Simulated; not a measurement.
Born–Oppenheimer molecular dynamics of CH₆BFO (10 atoms, charge 0, multiplicity 1). It starts at the highest image of a converged band. Of that band: The profile has 2 maxima (images 2, 4) with wells between them (image 3): this band takes more than one step, which may be the mechanism or a detour left from its start path. A vibrational analysis at the climbing image gives one clearly imaginary mode, 583i cm⁻¹: a first-order saddle point.

These are results of an electronic-structure code, RKS PBE-D4/6-31G*, not measurements.

```yaml
ensemble: NVE (velocity Verlet)
time_step: 0.5 fs
steps_asked: 101
starting_velocities_drawn_for: 100 K
seed: 8611
```

First frame:

```xyz
10
Properties=species:S:1:pos:R:3
B -0.025 0.093 0.098
O -0.123 -0.029 1.607
H -1.070 -0.075 1.859
H 1.022 -0.345 -0.303
C -1.374 -0.047 -0.710
H -1.649 -1.115 -0.801
H -2.229 0.478 -0.241
H -1.277 0.339 -1.739
F 0.301 1.768 0.374
H 0.163 1.254 1.343
```

(1) What does the run give?

(2) What happens to the structure?

(3) How do temperature and energy run in time?

Results:

(1) All steps were run.

| Quantity | Value |
| --- | --- |
| steps done | 101 |
| time covered | 50.5 fs |
| mean temperature over the second half | 187 K |
| spread of the potential energy over the second half | 4.5 meV per atom |
| mean potential energy of the second half above the start | -9.0 meV per atom |

The conserved energy stayed within 0.054 meV per atom of its start (net change 0.02 meV per atom), so the integration is sound. The kinetic energy rose, since the run started high on the potential surface and went downhill. It ends in pieces (CH5BO + FH), so much of that is their flight and rotation, not heat. A run of 0.051 ps of so small a system gives no equilibrium averages. The orbitals stay closed-shell, which can raise the energy where a bond breaks towards radicals; this wasn't checked here.

(2) Between its relaxed ends the band would form B1–F9, O2–H10 and break F9–H10. These pairs go: B1–F9 1.73 → 2.26 Å, O2–H10 1.34 → 1.92 Å, F9–H10 1.11 → 0.96 Å. In the last frame they stand as before the step (other bonds may differ from the relaxed reactants and products). It ends as CH5BO + FH. Pairs count as bonded within 1.25 times the sum of covalent radii (0.12 Å more for H–H). The details hang on the random start.

(3) 
```csv
time (fs),T (K),potential energy less start (eV),conserved less start (meV/atom)
0,100,0.000,0.00
1.5,82,0.018,0.03
3,60,0.042,0.05
4.5,51,0.051,0.03
6,41,0.061,0.03
7.5,35,0.068,0.04
9,39,0.064,0.04
10.5,50,0.052,0.04
12,66,0.035,0.03
13.5,75,0.026,0.02
15,67,0.034,0.04
16.5,62,0.039,0.04
18,69,0.033,0.03
19.5,73,0.029,0.03
21,76,0.025,0.04
22.5,84,0.017,0.03
24,93,0.007,0.04
25.5,109,-0.009,0.03
27,123,-0.024,0.02
28.5,122,-0.023,0.04
30,130,-0.031,0.05
31.5,158,-0.060,0.02
33,170,-0.073,0.02
34.5,166,-0.068,0.05
36,177,-0.079,0.04
37.5,193,-0.096,0.02
39,195,-0.098,0.03
40.5,197,-0.100,0.04
42,204,-0.107,0.04
43.5,219,-0.123,0.04
45,236,-0.141,0.02
46.5,241,-0.145,0.03
48,239,-0.143,0.05
49.5,251,-0.156,0.03
```

The run took 7 min on 1 thread of AMD EPYC 7571 (shared host), peak memory 0.13 GiB.
